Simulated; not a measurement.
Results of a calculation; reference values are marked as such.
Species: Fl. Configuration: [Rn] 5f14 6d9.5 7s2 7p2 6f0.5 (fractional occupations, a model configuration).

Code: a radial shooting solver on a logarithmic mesh with Libxc functionals. Model: scalar-relativistic Kohn-Sham, LDA (Slater exchange, Perdew-Wang correlation), spin-polarised, spherical densities, finite nucleus; open shells are filled with parallel spins first (spin-orbit coupling, left out, can overturn this in heavy ions); Fermi nuclear charge, rms radius 6.1 fm (estimated from 0.836 A^(1/3) + 0.57 fm).

Energy parts (hartree):
| part | energy |
|---|---|
| total | -49207.1445 |
| kinetic | 66160.9981 |
| electron-nucleus | -132066.4436 |
| Hartree | 17381.5723 |
| exchange-correlation | -683.2713 |

Orbitals (lengths in bohr, moments of r in powers of bohr; <r^-3> diverges for s and p1/2):
orbital	occ.	eigenvalue (hartree)	<1/r>	<r^-3>
1s up	1	-7411.846	196.1	-
1s down	1	-7411.846	196.1	-
2s up	1	-1522.780	46.29	-
2s down	1	-1522.779	46.29	-
2p up	3	-1129.387	32.16	126600
2p down	3	-1129.386	32.16	126600
3s up	1	-410.1273	16.40	-
3s down	1	-410.1265	16.40	-
3p up	3	-305.4719	12.60	33590
3p down	3	-305.4711	12.60	33590
3d up	5	-244.2263	11.29	2866
3d down	5	-244.2253	11.29	2866
4s up	1	-118.3680	7.155	-
4s down	1	-118.3668	7.155	-
4p up	3	-84.53251	5.738	9829
4p down	3	-84.53134	5.738	9829
4d up	5	-61.26735	5.120	792.8
4d down	5	-61.26607	5.120	792.8
4f up	7	-39.98107	4.754	186.1
4f down	7	-39.97985	4.754	186.1
5s up	1	-31.46792	3.403	-
5s down	1	-31.46563	3.403	-
5p up	3	-20.11674	2.753	2861
5p down	3	-20.11446	2.753	2861
5d up	5	-11.57842	2.353	204.9
5d down	5	-11.57579	2.353	204.9
5f up	7	-3.81373	1.926	35.91
5f down	7	-3.80979	1.926	35.93
6s up	1	-6.17763	1.563	-
6s down	1	-6.17027	1.564	-
6p up	3	-3.04847	1.199	603.1
6p down	3	-3.03740	1.201	604.4
6d up	5	-0.81416	0.8468	26.91
6d down	4.5	-0.79519	0.8519	27.27
6f up	0.5	-0.01092	0.04056	0.00009230
6f down	0	-0.00945	0.03983	0.00008542
7s up	1	-0.73594	0.6012	-
7s down	1	-0.70421	0.6070	-
7p up	2	-0.24960	0.3862	51.69
7p down	0	-0.20946	0.3824	51.16

The highest occupied level is 6f up at -0.297 eV. The configuration is held as typed, so some empty levels lie below it. The electron density at the nucleus is 4.863e+07 e/bohr^3 (large components only).

Run time: the calculation behind this took 0.59 s on one thread (processor not recorded).
